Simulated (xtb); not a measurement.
xtb input (GFN2-xTB):

```bash
xtb mol.xyz --gfn 2 --ohess tight --chrg -1 --uhf 1
```
mol.xyz:
```
5

Sn    -0.18916893    -0.05452659     1.44037831
O      0.79058658    -1.36157268     0.11526034
H      0.86816720    -1.28789333    -0.80473714
O     -0.80839510     1.34590687     0.05871951
H     -0.69885417     1.34466684    -0.82267597
```

Output:

```
           -------------------------------------------------
          |                Calculation Setup                |
           -------------------------------------------------

           -------------------------------------------------
          |                 G F N 2 - x T B                 |
           -------------------------------------------------

        Reference                      10.1021/acs.jctc.8b01176
      * Hamiltonian:
        H0-scaling (s, p, d)           1.850000    2.230000    2.230000
        zeta-weighting                 0.500000
      * Dispersion:
        s8                             2.700000
        a1                             0.520000
        a2                             5.000000
        s9                             5.000000
      * Repulsion:
        kExp                           1.500000    1.000000
        rExp                           1.000000
      * Coulomb:
        alpha                          2.000000
        third order                    shell-resolved
        anisotropic                    true
        a3                             3.000000
        a5                             4.000000
        cn-shift                       1.200000
        cn-exp                         4.000000
        max-rad                        5.000000

          ...................................................
          :                      SETUP                      :
          :.................................................:
          :  # basis functions                  20          :
          :  # atomic orbitals                  19          :
          :  # shells                            9          :
          :  # electrons                        19          :
          :  max. iterations                   250          :
          :  Hamiltonian                  GFN2-xTB          :
          :  restarted?                      false          :
          :  GBSA solvation                  false          :
          :  PC potential                    false          :
          :  electronic temp.          300.0000000     K    :
          :  accuracy                    1.0000000          :
          :  -> integral cutoff          0.2500000E+02      :
          :  -> integral neglect         0.1000000E-07      :
          :  -> SCF convergence          0.1000000E-05 Eh   :
          :  -> wf. convergence          0.1000000E-03 e    :
          :  Broyden damping             0.4000000          :
          :  net charge                         -1          :
          :  unpaired electrons                  1          :
          ...................................................

 iter      E             dE          RMSdq      gap      omega  full diag
   1    -11.4064012 -0.114064E+02  0.752E+00    2.65       0.0  T
   2    -11.4698671 -0.634660E-01  0.130E+01    2.70       1.0  T
   3    -11.4526245  0.172426E-01  0.156E+01    2.68       1.0  T
   4    -11.4848018 -0.321773E-01  0.193E+00    2.73       1.0  T
   5    -11.4937718 -0.896998E-02  0.457E-01    2.74       1.0  T
   6    -11.4936877  0.840824E-04  0.224E-01    2.73       1.0  T
[...]
   full:       -0.348       7.773      -9.156      -0.767       0.046       9.504

           -------------------------------------------------
          |                Geometry Summary                 |
           -------------------------------------------------

      molecular mass/u    :      152.7248039
   center of mass at/Å    :       -0.1443173      -0.0572008       1.1852382
  moments of inertia/u·Å² :        0.6456729E+02   0.9412327E+02   0.1586902E+03
rotational constants/cm⁻¹ :        0.2610863E+00   0.1791016E+00   0.1062299E+00

 * 2 selected distances

     #   Z          #   Z                                           value/Å
     2   8 O        3   1 H                                       0.9520064 (min)
     4   8 O        5   1 H                                       0.9520780 (max)

 * 1 distinct bonds (by element types)

   Z      Z             #   av. dist./Å        max./Å        min./Å
   1 H    8 O           2     0.9520422     0.9520780     0.9520064

           -------------------------------------------------
          |               Frequency Printout                |
           -------------------------------------------------
 projected vibrational frequencies (cm⁻¹)
eigval :       -0.00    -0.00    -0.00     0.00     0.00     0.00
eigval :      -95.99   130.65   197.48   351.31   380.51   631.36
eigval :      710.70  3736.81  3739.08
 reduced masses (amu)
   1: 52.21   2: 25.52   3:106.76   4:107.52   5: 40.03   6: 30.83   7:  1.54   8: 23.38
   9:  3.61  10: 29.19  11: 28.79  12:  1.98  13:  3.03  14:  1.90  15:  1.89
 IR intensities (km·mol⁻¹)
   1:  4.32   2:  6.39   3:  3.76   4:  3.30   5:  4.27   6:  6.24   7:  0.02   8: 12.27
   9:227.75  10:162.64  11:115.95  12:131.40  13:  0.58  14:  6.25  15: 56.43
 Raman intensities (Ä⁴*amu⁻¹)
   1:  0.00   2:  0.00   3:  0.00   4:  0.00   5:  0.00   6:  0.00   7:  0.00   8:  0.00
   9:  0.00  10:  0.00  11:  0.00  12:  0.00  13:  0.00  14:  0.00  15:  0.00
 output can be read by thermo (or use thermo option).
 writing <g98.out> molden fake output.
 recommended (thermochemical) frequency scaling factor: 1.0
           -------------------------------------------------
          |             Thermodynamic Functions             |
           -------------------------------------------------

c2v symmetry found (for desy threshold:  0.10E+00) used in thermo

          ...................................................
          :                      SETUP                      :
          :.................................................:
          :  # frequencies                           8      :
          :  # imaginary freq.                       1      :
Note: The following floating-point exceptions are signalling: IEEE_DENORMAL
normal termination of xtb
          :  linear?                             false      :
          :  only rotor calc.                    false      :
          :  symmetry                              c2v      :
          :  rotational number                       2      :
          :  scaling factor                  1.0000000      :
          :  rotor cutoff                   50.0000000 cm⁻¹ :
          :  imag. cutoff                  -20.0000000 cm⁻¹ :
          :.................................................:

    mode    ω/cm⁻¹     T·S(HO)/kcal·mol⁻¹    T·S(FR)/kcal·mol⁻¹   T·S(vib)
   ------------------------------------------------------------------------
       1    130.65    -0.87552 ( 97.90%)    -0.77166 (  2.10%)    -0.87334
       2    197.48    -0.64294 ( 99.59%)    -0.64939 (  0.41%)    -0.64297
   ------------------------------------------------------------------------

   temp. (K)  partition function   enthalpy   heat capacity  entropy
                                   cal/mol     cal/K/mol   cal/K/mol   J/K/mol
 298.15  VIB   5.50                 1369.819      8.602      7.976
         ROT  0.375E+05              888.752      2.981     23.911
         INT  0.206E+06             2258.571     11.583     31.888
         TR   0.183E+28             1481.254      4.968     40.962
         TOT                        3739.8249    16.5512    72.8493   304.8013

       T/K    H(0)-H(T)+PV         H(T)/Eh          T*S/Eh         G(T)/Eh
   ------------------------------------------------------------------------
    298.15    0.595979E-02    0.284633E-01    0.346130E-01   -0.614974E-02
   ------------------------------------------------------------------------

         :::::::::::::::::::::::::::::::::::::::::::::::::::::
         ::                  THERMODYNAMIC                  ::
         :::::::::::::::::::::::::::::::::::::::::::::::::::::
         :: total free energy         -11.459910034179 Eh   ::
         ::.................................................::
         :: total energy              -11.453760294301 Eh   ::
         :: zero point energy           0.022503506713 Eh   ::
         :: G(RRHO) w/o ZPVE           -0.028653246591 Eh   ::
         :: G(RRHO) contrib.           -0.006149739878 Eh   ::
         :::::::::::::::::::::::::::::::::::::::::::::::::::::
imag cut-off (cm-1) :    5.00
 found            1  significant imaginary frequency
 writing imag mode distorted coords to xtbhess.xyz
 for further optimization.

optimized geometry written to: xtbopt.xyz

           -------------------------------------------------
          | TOTAL ENERGY              -11.453760294301 Eh   |
          | TOTAL ENTHALPY            -11.425296997193 Eh   |
          | TOTAL FREE ENERGY         -11.459910034179 Eh   |
          | GRADIENT NORM               0.000123599131 Eh/α |
          | HOMO-LUMO GAP               2.447491501038 eV   |
           -------------------------------------------------

------------------------------------------------------------------------
------------------------------------------------------------------------
 total:
 SCF:
 ANC optimizer:
 analytical hessian:
```
